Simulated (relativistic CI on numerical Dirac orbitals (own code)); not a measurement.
Hs⁴⁹⁺: computed level list

Calculated at this level of theory: Dirac-Coulomb-Breit CI, KLI orbitals optimised for each configuration, QED by a radiative potential, unscaled Slater integrals (own radial code, finite nucleus).

CI space (outside the closed core [Ar] 3d10): 4s²4p⁶4d¹⁰4f¹³, 4s²4p⁶4d⁹4f¹⁴, 4s²4p⁶4d¹⁰4f¹²5s, 4s²4p⁶4d¹⁰4f¹¹5s², 4s²4p⁶4d¹⁰4f¹²5p, 4s²4p⁵4d¹⁰4f¹⁴, 4s²4p⁶4d¹⁰4f¹¹5s5p, 4s²4p⁶4d⁹4f¹³5s, 4s²4p⁶4d¹⁰4f¹²5d, 4s²4p⁶4d⁹4f¹²5s², 4s²4p⁶4d¹⁰4f¹¹5p², 4s²4p⁶4d¹⁰4f¹¹5s5d, 4s²4p⁶4d⁸4f¹⁴5s, 4s4p⁶4d¹⁰4f¹⁴, 4s²4p⁶4d¹⁰4f¹²5f, 4s²4p⁶4d⁹4f¹³5p, 4s²4p⁶4d⁹4f¹²5s5p, 4s²4p⁶4d¹⁰4f¹¹5p5d, 4s²4p⁶4d⁸4f¹⁴5p, 4s²4p⁶4d¹⁰4f¹²6s, 4s²4p⁶4d¹⁰4f¹²5g, 4s²4p⁶4d⁸4f¹³5s², 4s²4p⁶4d⁹4f¹²5p², 4s²4p⁶4d¹⁰4f¹¹5d², 4s²4p⁶4d⁹4f¹³5d, 4s²4p⁶4d¹⁰4f¹²6p, 4s²4p⁵4d¹⁰4f¹²5s², 4s²4p⁶4d⁸4f¹⁴5d, 4s²4p⁵4d¹⁰4f¹³5s, 4s²4p⁵4d⁹4f¹⁴5s, 4s²4p⁶4d¹⁰4f¹²6d, 4s²4p⁶4d¹⁰4f¹²7s, 4s²4p⁶4d⁹4f¹³6s, 4p⁶4d¹⁰4f¹⁴5s. Levels of other configurations are missing.

The lowest level is 4s²4p⁶4d¹⁰4f¹³ ²F°7/2, with 100 % of that term; Hund's rules for 4s²4p⁶4d¹⁰4f¹³ give ²F° with J = 7/2, in agreement.

| No. | Configuration | Term | J | E (Ry) | % | Landé g | Lifetime (s) |
| --- | --- | --- | --- | --- | --- | --- | --- |
| 1 | 4s²4p⁶4d¹⁰4f¹³ | ²F° | 7/2 | 0.0000 | 100 | 1.134 |  |
| 2 | 4s²4p⁶4d¹⁰4f¹³ | ²F° | 5/2 | 2.2689 | 100 | 0.848 | 4.24e-06 |
| 3 | 4s²4p⁶4d¹⁰4f¹²5s | ⁴H | 13/2 | 27.9345 | 93 | 1.212 |  |
| 4 | 4s²4p⁶4d¹⁰4f¹²5s | ²H | 11/2 | 28.0888 | 62 | 1.082 |  |
| 5 | 4s²4p⁶4d¹⁰4f¹²5s | ⁴F | 9/2 | 28.1038 | 62 | 1.235 | 9.00e-08 |
| 6 | 4s²4p⁶4d¹⁰4f¹²5s | ²F | 7/2 | 28.2030 | 41 | 1.034 | 2.52e-08 |
| 7 | 4s²4p⁶4d¹⁰4f¹²5s | ²D | 5/2 | 28.7049 | 52 | 1.270 | 7.53e-08 |
| 8 | 4s²4p⁶4d¹⁰4f¹²5s | ²D | 3/2 | 28.7374 | 54 | 0.871 | 2.65e-07 |
| 9 | 4s²4p⁶4d¹⁰4f¹²5s | ²S | 1/2 | 29.6452 | 43 | 2.066 |  |
| 10 | 4s²4p⁶4d¹⁰4f¹²5s | ⁴H | 11/2 | 30.2014 | 69 | 1.111 | 2.75e-06 |
| 11 | 4s²4p⁶4d¹⁰4f¹²5s | ⁴H | 9/2 | 30.2027 | 73 | 0.964 | 2.39e-06 |
| 12 | 4s²4p⁶4d¹⁰4f¹²5s | ⁴F | 7/2 | 30.3561 | 63 | 1.067 | 1.21e-07 |
| 13 | 4s²4p⁶4d¹⁰4f¹²5s | ²G | 9/2 | 30.4024 | 38 | 1.112 | 1.73e-06 |
| 14 | 4s²4p⁶4d¹⁰4f¹²5s | ⁴F | 5/2 | 30.4611 | 65 | 0.971 | 9.90e-08 |
| 15 | 4s²4p⁶4d¹⁰4f¹²5s | ²F | 7/2 | 30.4867 | 55 | 1.063 | 5.38e-08 |
| 16 | 4s²4p⁶4d¹⁰4f¹²5s | ⁴P | 5/2 | 30.9372 | 55 | 1.291 | 1.37e-07 |
| 17 | 4s²4p⁶4d¹⁰4f¹²5s | ⁴F | 3/2 | 30.9723 | 38 | 1.070 | 4.66e-07 |
| 18 | 4s²4p⁶4d¹⁰4f¹²5s | ²I | 13/2 | 31.0613 | 93 | 1.079 |  |
| 19 | 4s²4p⁶4d¹⁰4f¹²5s | ²I | 11/2 | 31.0737 | 92 | 0.928 |  |
| 20 | 4s²4p⁶4d¹⁰4f¹²5s | ⁴P | 3/2 | 31.2697 | 66 | 1.566 |  |
| 21 | 4s²4p⁶4d¹⁰4f¹²5s | ²P | 1/2 | 31.3771 | 68 | 1.288 |  |
| 22 | 4s²4p⁶4d¹⁰4f¹²5s | ⁴H | 7/2 | 32.5229 | 69 | 0.736 | 6.90e-08 |
| 23 | 4s²4p⁶4d¹⁰4f¹²5s | ²H | 9/2 | 32.6232 | 47 | 0.978 | 7.44e-07 |
| 24 | 4s²4p⁶4d¹⁰4f¹²5s | ²D | 3/2 | 33.0480 | 44 | 0.724 | 3.04e-07 |
| 25 | 4s²4p⁶4d¹⁰4f¹²5s | ²D | 5/2 | 33.0769 | 43 | 1.120 | 5.55e-08 |
| 26 | 4s²4p⁶4d¹⁰4f¹²5s | ²S | 1/2 | 34.2507 | 57 | 1.961 |  |
| 27 | 4s²4p⁶4d¹⁰4f¹²5p | ⁴G° | 11/2 | 35.6570 | 56 | 1.185 | 1.33e-11 |
| 28 | 4s²4p⁶4d¹⁰4f¹²5p | ²I° | 13/2 | 35.7539 | 43 | 1.108 | 1.28e-11 |
| 29 | 4s²4p⁶4d¹⁰4f¹²5p | ²F° | 7/2 | 35.8190 | 32 | 1.188 | 1.32e-11 |
| 30 | 4s²4p⁶4d¹⁰4f¹²5p | ²G° | 9/2 | 35.8864 | 36 | 1.082 | 1.28e-11 |
| 31 | 4s²4p⁶4d⁹4f¹⁴ | ²D | 5/2 | 36.0739 | 100 | 1.191 | 2.49e-13 |
| 32 | 4s²4p⁶4d¹⁰4f¹²5p | ²D° | 3/2 | 36.4033 | 36 | 1.153 | 1.31e-11 |
| 33 | 4s²4p⁶4d¹⁰4f¹²5p | ²F° | 5/2 | 36.4407 | 45 | 0.994 | 1.29e-11 |
| 34 | 4s²4p⁶4d¹⁰4f¹²5p | ²P° | 1/2 | 37.3511 | 56 | 0.661 | 1.30e-11 |
| 35 | 4s²4p⁶4d¹⁰4f¹²5p | ⁴I° | 11/2 | 37.9176 | 52 | 0.990 | 1.29e-11 |
| 36 | 4s²4p⁶4d¹⁰4f¹²5p | ⁴H° | 9/2 | 37.9346 | 32 | 1.041 | 1.30e-11 |
| 37 | 4s²4p⁶4d¹⁰4f¹²5p | ⁴G° | 7/2 | 38.0771 | 29 | 1.029 | 1.31e-11 |
| 38 | 4s²4p⁶4d¹⁰4f¹²5p | ²H° | 9/2 | 38.1493 | 35 | 1.008 | 1.26e-11 |
| 39 | 4s²4p⁶4d¹⁰4f¹²5p | ⁴F° | 5/2 | 38.1596 | 39 | 1.116 | 1.30e-11 |
| 40 | 4s²4p⁶4d¹⁰4f¹²5p | ²F° | 7/2 | 38.2469 | 32 | 1.060 | 1.25e-11 |
| 41 | 4s²4p⁶4d¹⁰4f¹²5p | ⁴P° | 3/2 | 38.6351 | 26 | 1.206 | 1.31e-11 |
| 42 | 4s²4p⁶4d¹⁰4f¹²5p | ²D° | 5/2 | 38.7146 | 28 | 1.066 | 1.26e-11 |
| 43 | 4s²4p⁶4d¹⁰4f¹²5p | ²K° | 13/2 | 38.7679 | 68 | 0.975 | 1.29e-11 |
| 44 | 4s²4p⁶4d¹⁰4f¹²5p | ²H° | 11/2 | 38.8304 | 60 | 1.034 | 1.27e-11 |
| 45 | 4s²4p⁶4d¹⁰4f¹²5p | ⁴P° | 1/2 | 38.9306 | 52 | 1.784 | 1.32e-11 |
| 46 | 4s²4p⁶4d¹⁰4f¹²5p | ⁴D° | 3/2 | 39.0842 | 47 | 1.254 | 1.25e-11 |
| 47 | 4s²4p⁶4d¹⁰4f¹²5p | ⁴I° | 9/2 | 40.2488 | 51 | 0.834 | 1.29e-11 |
| 48 | 4s²4p⁶4d¹⁰4f¹²5p | ²G° | 7/2 | 40.4457 | 42 | 0.881 | 1.22e-11 |
| 49 | 4s²4p⁶4d¹⁰4f¹²5p | ²F° | 5/2 | 40.7811 | 44 | 0.868 | 1.28e-11 |
| 50 | 4s²4p⁶4d¹⁰4f¹²5p | ²D° | 3/2 | 40.8897 | 41 | 0.962 | 1.23e-11 |
| 51 | 4s²4p⁶4d¹⁰4f¹²5p | ²P° | 1/2 | 42.0077 | 66 | 0.657 | 1.26e-11 |
| 52 | 4s²4p⁶4d⁹4f¹⁴ | ²D | 3/2 | 43.8869 | 100 | 0.789 | 1.68e-13 |
| 53 | 4s²4p⁶4d¹⁰4f¹²5p | ⁴I° | 15/2 | 52.2994 | 92 | 1.182 | 4.02e-13 |
| 54 | 4s²4p⁶4d¹⁰4f¹²5p | ²G° | 9/2 | 52.3823 | 61 | 1.104 | 4.54e-13 |
| 55 | 4s²4p⁶4d¹⁰4f¹²5p | ⁴G° | 11/2 | 52.4045 | 47 | 1.164 | 4.22e-13 |
| 56 | 4s²4p⁶4d¹⁰4f¹²5p | ²G° | 9/2 | 52.5613 | 45 | 1.167 | 4.18e-13 |
| 57 | 4s²4p⁶4d¹⁰4f¹²5p | ²F° | 7/2 | 52.5865 | 48 | 1.145 | 4.34e-13 |
| 58 | 4s²4p⁶4d¹⁰4f¹²5p | ⁴H° | 13/2 | 52.5954 | 65 | 1.167 | 3.99e-13 |
| 59 | 4s²4p⁶4d¹⁰4f¹²5p | ²D° | 5/2 | 52.6287 | 41 | 1.037 | 4.36e-13 |
| 60 | 4s²4p⁶4d¹⁰4f¹²5p | ⁴G° | 11/2 | 52.7341 | 47 | 1.163 | 3.95e-13 |
| 61 | 4s²4p⁶4d¹⁰4f¹²5p | ²D° | 5/2 | 53.0397 | 50 | 1.172 | 4.27e-13 |
| 62 | 4s²4p⁶4d¹⁰4f¹²5p | ²P° | 3/2 | 53.1539 | 46 | 1.140 | 4.32e-13 |
| 63 | 4s²4p⁶4d¹⁰4f¹²5p | ²F° | 7/2 | 53.3048 | 51 | 1.177 | 3.91e-13 |
| 64 | 4s²4p⁶4d¹⁰4f¹²5p | ²P° | 1/2 | 53.3594 | 60 | 0.787 | 4.08e-13 |
| 65 | 4s²4p⁶4d¹⁰4f¹²5p | ²P° | 3/2 | 54.1788 | 42 | 1.331 | 4.01e-13 |
| 66 | 4s²4p⁶4d¹⁰4f¹²5p | ⁴G° | 7/2 | 54.4834 | 57 | 0.988 | 4.46e-13 |
| 67 | 4s²4p⁶4d¹⁰4f¹²5p | ⁴I° | 13/2 | 54.5614 | 69 | 1.095 | 4.02e-13 |
| 68 | 4s²4p⁶4d¹⁰4f¹²5p | ⁴G° | 9/2 | 54.6142 | 43 | 1.059 | 4.22e-13 |
| 69 | 4s²4p⁶4d¹⁰4f¹²5p | ⁴H° | 11/2 | 54.7730 | 40 | 1.099 | 3.99e-13 |
| 70 | 4s²4p⁶4d¹⁰4f¹²5p | ²F° | 5/2 | 54.7973 | 26 | 1.013 | 4.33e-13 |

Energies count from the lowest computed level; ° marks odd parity; lifetimes are radiative, by E1, M1, E2, M2 decay to levels of this space only; some are left blank where a channel outside the calculation adds to the decay or the decay crosses a small, uncertain gap.

The mean weight of the leading LS term, summed over parents, in these 70 levels is 55 %, and that of the leading jj configuration (from the same eigenvectors) 99 %, so jj coupling describes them better and the LS labels are nominal.

At this charge energies of transitions that change n are usually good to better than 1 %, and those within a shell (Δn = 0) to a few per cent.

LS names give the leading component of a level, which can be under half, so a name can repeat, a term be missing and a line seem to break the LS rules.

The calculation behind this took 19 s (wall time) on one thread (processor not recorded).
